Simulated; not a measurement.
An input meant for [Ni(dmso-O)(H2O)5]2+ (C₂H₁₆NiO₆S²⁺) (charge 2, triplet).

```yaml
crystal:
  periodic: [true, true, true]
  atoms:
    - {symbol: Ni, position_ang: [-0.274051, 0.098040, -1.207390]}
    - {symbol: O, position_ang: [-0.396734, 0.230836, 0.793068]}
    - {symbol: S, position_ang: [0.476770, -0.697992, 1.744358]}
    - {symbol: C, position_ang: [-0.553323, -0.865748, 3.220899]}
    - {symbol: C, position_ang: [1.789573, 0.381938, 2.368229]}
    - {symbol: H, position_ang: [0.035164, -1.405824, 3.989865]}
    - {symbol: H, position_ang: [-0.850814, 0.140018, 3.575899]}
    - {symbol: H, position_ang: [-1.436429, -1.468629, 2.937456]}
    - {symbol: H, position_ang: [1.342825, 1.290830, 2.816536]}
    - {symbol: H, position_ang: [2.424723, 0.624301, 1.496149]}
    - {symbol: H, position_ang: [2.381369, -0.182372, 3.117187]}
    - {symbol: O, position_ang: [-0.443017, 0.105992, -3.290571]}
    - {symbol: H, position_ang: [-0.254119, -0.744445, -3.736998]}
    - {symbol: H, position_ang: [-0.203013, 0.804711, -3.930921]}
    - {symbol: O, position_ang: [1.783602, 0.472990, -1.150015]}
    - {symbol: H, position_ang: [1.911762, 1.445456, -1.165168]}
    - {symbol: H, position_ang: [2.422271, 0.117354, -1.801557]}
    - {symbol: O, position_ang: [-2.294777, -0.378052, -1.205603]}
    - {symbol: H, position_ang: [-2.865884, -0.146423, -1.966302]}
    - {symbol: H, position_ang: [-2.811736, -0.181539, -0.398230]}
    - {symbol: O, position_ang: [-0.382986, 2.171302, -0.966894]}
    - {symbol: H, position_ang: [-0.545330, 2.264872, -0.001735]}
    - {symbol: H, position_ang: [-0.968765, 2.817561, -1.411028]}
    - {symbol: O, position_ang: [-0.041820, -1.953981, -1.457480]}
    - {symbol: H, position_ang: [-0.889995, -2.427662, -1.328101]}
    - {symbol: H, position_ang: [0.644734, -2.513523, -1.041645]}
basis:
  gaussian: {orbitals: def2-SVPD}
total_charge: 2
magnetization: {spin_polarized: true, initial_magnetization: 2}
hamiltonian: {xc: {name: revPBE}, dispersion: d4}
output: {forces: true}
```

```sh
$ dft run in.yaml --threads 4 --pin off --events-out ev --progress --plain --max-ram 9574MiB
```

Problem. Predict how the program answers.

Solution. The program refused the input. The species is marked periodic without a cell.
```
Error: YAML parse error: error: line 2 column 3: crystal: missing field `lattice` (a structure is typed as `lattice` and `atoms`, a molecule's as `atoms` in Å alone, or read from a run's directory, `checkpoint`)
 --> <input>:2:3
1 | crystal:
2 |   periodic: [true, true, true]
3 |   atoms:
4 |     - {symbol: Ni, position_ang: [-0.274051, 0.098040, -1.207390]}
```

Cost: the run behind this (26 atoms in its input) lasted 0.05 s of wall time on 4 threads of Arm Neoverse V1. The host was shared, so the time is rough. The program was a development build.
